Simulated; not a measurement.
Results at the PBE0-D4/def2-TZVP geometry: HOMO–LUMO gap (PBE/def2-TZVPP) 6.13 eV; HOMO–LUMO gap (B3LYP/def2-TZVPP) 7.92 eV; HOMO–LUMO gap (ωB97M-V/def2-TZVPP) 12.43 eV.

(1) Which molecule gave them?
A. `C[O][GeH]([F])[SH]`
B. `CC(=O)[O][GeH3]`
C. `O=C=[N][GeH3]`
D. `[CH3][Ge]([F])([SiH3])[Cl]`

Results:

(1) C. The others give `CC(=O)[O][GeH3]`: 5.48, 7.68, 12.39; `C[O][GeH]([F])[SH]`: 5.42, 7.15, 11.98; `[CH3][Ge]([F])([SiH3])[Cl]`: 5.73, 7.39, 11.73.

B3LYP here is the variant with VWN-RPA as its local correlation; programs differ in this.

Wall-clock times of runs on species here: PBE0-D4/def2-TZVP vibrational analysis (3 runs), 53 s to 3.2 min each. They ran on 2 to 4 threads of AMD EPYC 7R13 or Arm Neoverse V1, plus one NVIDIA H100 GPU for one of the runs. Shared hosts and GPUs; development build.
